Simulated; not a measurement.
Species: Dy. Configuration: [Xe] 4f10 6s1 5f1 (not the ground configuration). Calculated with a radial shooting solver on a logarithmic mesh with Libxc functionals: Dirac Kohn-Sham, RPBE, spin-unpolarised, spherical densities, finite nucleus; open shells are shared between the two j in proportion to 2j + 1; Fermi nuclear charge, rms radius 5.2218 fm.

Unscreened Slater integrals over Kohn-Sham orbitals (cm^-1). Large and small components are both included. Empty in this configuration: 5d3/2.

\begin{tabular}{lr}
integral & value \\ \hline
F0(5f7/2,5f7/2) & 11958 \\
F2(5f7/2,5f7/2) & 6882.9 \\
F4(5f7/2,5f7/2) & 4676.3 \\
F6(5f7/2,5f7/2) & 3493.6 \\
F0(5f7/2,5f5/2) & 11960 \\
F2(5f7/2,5f5/2) & 6882.8 \\
F4(5f7/2,5f5/2) & 4676.0 \\
G2(5f7/2,5f5/2) & 6882.8 \\
G4(5f7/2,5f5/2) & 4676.0 \\
G6(5f7/2,5f5/2) & 3493.3 \\
F0(5f7/2,6s1/2) & 14725 \\
G3(5f7/2,6s1/2) & 212.05 \\
F0(5f7/2,4f7/2) & 14761 \\
F2(5f7/2,4f7/2) & 124.33 \\
F4(5f7/2,4f7/2) & 14.462 \\
F6(5f7/2,4f7/2) & 7.3883 \\
G0(5f7/2,4f7/2) & 17.973 \\
G2(5f7/2,4f7/2) & 12.992 \\
G4(5f7/2,4f7/2) & 8.5266 \\
G6(5f7/2,4f7/2) & 6.2045 \\
F0(5f7/2,5d3/2) & 14738 \\
F2(5f7/2,5d3/2) & 930.79 \\
G3(5f7/2,5d3/2) & 95.066 \\
G5(5f7/2,5d3/2) & 65.455 \\
F0(5f5/2,5f5/2) & 11961 \\
F2(5f5/2,5f5/2) & 6882.7 \\
F4(5f5/2,5f5/2) & 4675.8 \\
F0(5f5/2,6s1/2) & 14730 \\
G3(5f5/2,6s1/2) & 214.03 \\
F0(5f5/2,4f7/2) & 14762 \\
F2(5f5/2,4f7/2) & 122.29 \\
F4(5f5/2,4f7/2) & 13.019 \\
G2(5f5/2,4f7/2) & 10.658 \\
G4(5f5/2,4f7/2) & 7.0316 \\
G6(5f5/2,4f7/2) & 5.1237 \\
F0(5f5/2,5d3/2) & 14742 \\
F2(5f5/2,5d3/2) & 932.68 \\
G1(5f5/2,5d3/2) & 165.76 \\
G3(5f5/2,5d3/2) & 96.355 \\
F0(6s1/2,6s1/2) & 52451 \\
F0(6s1/2,4f7/2) & 68329 \\
G3(6s1/2,4f7/2) & 2662.8 \\
F0(6s1/2,5d3/2) & 58810 \\
G2(6s1/2,5d3/2) & 20446 \\
F0(4f7/2,4f7/2) & 236570 \\
F2(4f7/2,4f7/2) & 108530 \\
F4(4f7/2,4f7/2) & 67388 \\
F6(4f7/2,4f7/2) & 48289 \\
F0(4f7/2,5d3/2) & 96241 \\
F2(4f7/2,5d3/2) & 21787 \\
G3(4f7/2,5d3/2) & 8946.9 \\
G5(4f7/2,5d3/2) & 6563.6 \\
F0(5d3/2,5d3/2) & 72549 \\
F2(5d3/2,5d3/2) & 35600 \\
\end{tabular}

Run time: the run behind this took 0.22 s on one thread (processor not recorded).
